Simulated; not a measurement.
The numbers below are computed, except where a source is named.
All-electron atom: Rn VIII in [Xe] 4f14 5d10 6s1. Level of theory: Dirac Kohn-Sham, relativistic LDA (MacDonald-Vosko exchange, VWN5 correlation), spin-unpolarised, spherical densities, finite nucleus; Fermi nuclear charge, rms radius 5.6915 fm (a radial shooting solver on a logarithmic mesh with Libxc functionals).

Radial electron density D(r) = 4 pi r^2 rho(r):

```
   r/bohr * D(r) (the largest magnitude, 162, reaches the edge; | marks zero)
 0.002131 |             *
 0.002461 |                *
 0.002842 |                   *
 0.003283 |                      *
 0.003791 |                          *
 0.004378 |                             *
 0.005056 |                                 *
 0.005839 |                                    *
 0.006744 |                                       *
 0.007788 |                                         *
 0.008995 |                                          *
  0.01039 |                                          *
    0.012 |                                          *
  0.01385 |                                        *
    0.016 |                                       *
  0.01848 |                                      *
  0.02134 |                                      *
  0.02465 |                                       *
  0.02846 |                                           *
  0.03287 |                                               *
  0.03796 |                                                   *
  0.04384 |                                                      *
  0.05063 |                                                      *
  0.05848 |                                                   *
  0.06753 |                                              *
  0.07799 |                                           *
  0.09007 |                                            *
    0.104 |                                               *
   0.1201 |                                                   *
   0.1387 |                                                   *
   0.1602 |                                              *
   0.1851 |                                     *
   0.2137 |                               *
   0.2468 |                              *
    0.285 |                                  *
   0.3292 |                                    *
   0.3802 |                                *
   0.4391 |                         *
   0.5071 |                 *
   0.5856 |            *
   0.6763 |          *
    0.781 |         *
    0.902 |        *
    1.042 |      *
    1.203 |    *
    1.389 |  *
    1.605 |*
    1.853 |*
     2.14 *
    2.472 *
    2.854 *
    3.297 *
    3.807 *
    4.397 *
```

D(r) has 4 maxima, at r = 0.0101, 0.0467, 0.129, 0.327 bohr, and minima at 0.0200, 0.0825, 0.233 bohr, inside which lie 2.05, 11.01, 30.21 electrons.

The run behind this took 0.16 s (wall time) on one thread (processor not recorded).
